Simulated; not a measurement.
Cost and result for the atomization energy of C3H7AlS (12 atoms, 12 bonds).

```json
{"atom": "C1", "x (Å)": "0.9542", "y (Å)": "0.8999", "z (Å)": "-0.8863"}
{"atom": "C2", "x (Å)": "0.5301", "y (Å)": "-0.4312", "z (Å)": "-0.4692"}
{"atom": "C3", "x (Å)": "0.0821", "y (Å)": "-0.7487", "z (Å)": "0.7773"}
{"atom": "Al4", "x (Å)": "-0.9780", "y (Å)": "1.2182", "z (Å)": "-0.4425"}
{"atom": "S5", "x (Å)": "-0.7687", "y (Å)": "-2.2498", "z (Å)": "1.1118"}
{"atom": "H6", "x (Å)": "1.5416", "y (Å)": "1.4560", "z (Å)": "-0.1569"}
{"atom": "H7", "x (Å)": "1.3493", "y (Å)": "0.9608", "z (Å)": "-1.8932"}
{"atom": "H8", "x (Å)": "0.3363", "y (Å)": "-1.1607", "z (Å)": "-1.2542"}
{"atom": "H9", "x (Å)": "0.2690", "y (Å)": "-0.0901", "z (Å)": "1.6216"}
{"atom": "H10", "x (Å)": "-2.1212", "y (Å)": "0.7744", "z (Å)": "-1.4406"}
{"atom": "H11", "x (Å)": "-1.1985", "y (Å)": "2.0278", "z (Å)": "0.8980"}
{"atom": "H12", "x (Å)": "0.0038", "y (Å)": "-2.6566", "z (Å)": "2.1343"}
```

The species carries charge 0 and has multiplicity 1. The bonds changed during the relaxation, so this is another structure than the one it started from. The geometry is a stationary point of PBE0-D4/def2-TZVP. It is one conformer, not always the lowest. Program: an electronic-structure code. All runs use 4 threads of an Arm Neoverse V2 on a shared host. Times are those of one run each, without the atoms' runs, and a repeat can differ threefold. Electronic energies, without spin–orbit coupling; frozen cores. CCSD(T)/CBS adds CCSD(T) − MP2 in def2-TZVPP to the MP2 limit, and its time is that of the two runs behind it. T1 = 0.012. B3LYP takes the VWN-RPA correlation (the form of Gaussian; ORCA's B3LYP/G).

CCSD(T)/CBS is a level of theory with its own doubt, some kJ/mol a heavy atom from the limit and from the frozen cores, so smaller differences don't rank the functionals.

```csv
level,functions,wall time
PBE-D4/def2-TZVPP (with forces),275,2.4 s
PBE0-D4/def2-TZVPP,275,3 s
B3LYP-D4/def2-TZVPP (with forces),275,4.7 s
r2SCAN-D4/def2-TZVPP (with forces),275,4.9 s
B2PLYP/def2-TZVPP,275,6.5 s
ωB97X-V/def2-TZVPP,275,8.5 s
ωB97M-V/def2-TZVPP (with forces),275,13 s
MP2/def2-QZVPP,521,27 s
CCSD(T)/def2-TZVPP,275,2.7 min
CCSD(T)/CBS(def2),–,3.1 min
```

(1) What atomization energy does each give, and how far from CCSD(T)/CBS? (Best estimate.)

Answers

(1) The calculation gave: 
```tsv
level	atomization (kcal/mol)	difference from CCSD(T)/CBS	per bond
PBE-D4/def2-TZVPP (with forces)	1043.4	22.0	1.8
PBE0-D4/def2-TZVPP	1028.7	7.3	0.6
B3LYP-D4/def2-TZVPP (with forces)	1021.3	-0.1	0.0
r2SCAN-D4/def2-TZVPP (with forces)	1029.5	8.1	0.7
B2PLYP/def2-TZVPP	1009.3	-12.1	-1.0
ωB97X-V/def2-TZVPP	1025.2	3.8	0.3
ωB97M-V/def2-TZVPP (with forces)	1027.0	5.6	0.5
MP2/def2-QZVPP	1024.3	2.9	0.2
CCSD(T)/def2-TZVPP	996.2	-25.2	-2.1
CCSD(T)/CBS(def2)	1021.4	0.0	0.0
```

From PBE to PBE0 (25 % exact exchange), in def2-TZVPP and without D4, the atomization energy moves by −13.7 kcal/mol: exact exchange takes away binding that semilocal exchange gives to molecules. The D4 term adds +10.8 kcal/mol with B3LYP and +5.7 kcal/mol with PBE0; it sums over pairs of atoms, weighted by their polarisabilities, and B3LYP, whose exchange is more repulsive, gets the larger term. In def2-TZVPP, CCSD(T) changes the Hartree–Fock value by +246.6 kcal/mol (the triples alone add +16.4 kcal/mol) and MP2 changes it by +259.9 kcal/mol; breaking electron pairs costs correlation energy, which Hartree–Fock lacks.
